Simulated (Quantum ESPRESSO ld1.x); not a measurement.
The numbers below are computed, except where a source is named.
Am I, 95 electrons, occupied as [Rn] 5f7 7s2. Code: ld1.x of Quantum ESPRESSO 7.5. Model: Dirac Kohn-Sham, PBEsol, spin-unpolarised, spherical densities, point nucleus; open shells fill j = l - 1/2 first.

Normalised radial functions P(r) = r R(r) (large component), r in bohr:

r           6s1/2
0.003095   0.1275
0.005002   0.1361
0.008149   0.1098
0.01317    0.0248
0.02128   -0.1138
0.03439   -0.2030
0.05603   -0.0467
0.09055    0.2607
0.1463     0.0681
0.2384    -0.3951
0.3852     0.2479
0.6226     0.3869
1.006     -0.8160
1.639     -0.8272
2.649     -0.1967
4.281     -0.0111
6.974     -0.0001
11.27     0.0000

6s1/2: eigenvalue -50.364 eV, 5 radial nodes at r = 0.0145, 0.0601, 0.155, 0.340, 0.733 bohr, <r> = 1.39 bohr, 90 % of the charge inside 1.98 bohr.

Timing: the calculation behind this took 1.1 s on one thread (processor not recorded).
